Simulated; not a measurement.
Results of a calculation; reference values are marked as such.
Question: These are the eigenvalues of the occupied orbitals of an atom or ion with whole-number occupations (eV). Code: a radial shooting solver on a logarithmic mesh with Libxc functionals. Model: Dirac Kohn-Sham, revPBE, spin-unpolarised, spherical densities, finite nucleus; Fermi nuclear charge, rms radius of each element as measured or else 0.836 A^(1/3) + 0.57 fm.

1s1/2: -98376.18
2s1/2: -17913.39
2p1/2: -17244.51
2p3/2: -14494.20
3s1/2: -4406.703
3p1/2: -4101.177
3p3/2: -3479.129
3d3/2: -2979.988
3d5/2: -2849.738
4s1/2: -1064.577
4p1/2: -929.5018
4p3/2: -773.1622
4d3/2: -553.8044
4d5/2: -524.6702
4f5/2: -238.3727
4f7/2: -231.3308
5s1/2: -219.1644
5p1/2: -170.1856
5p3/2: -137.5229
5d3/2: -67.1261
5d5/2: -62.6812
6s1/2: -38.5727
6p1/2: -26.0884
6p3/2: -21.4358
7p1/2: -6.5258

Which element is it, and in what charge state? The configuration may be excited. Open shells, if any, fill j = l - 1/2 first.

Answer: Z = 86, radon, charge +1: Rn+ in [Hg] 6p3 7p2. The list shows which subshells hold electrons but not how many an open one holds; the 1s level, -3615.3 hartree, gives Z - s = 85.0 by -(Z - s)^2/2, which with screening and relativity narrows Z to a few neighbours, and the depths of the outer levels then fix element, charge and occupations together.

Time and hardware: the run behind this took 0.26 s (wall time) on one thread (processor not recorded).
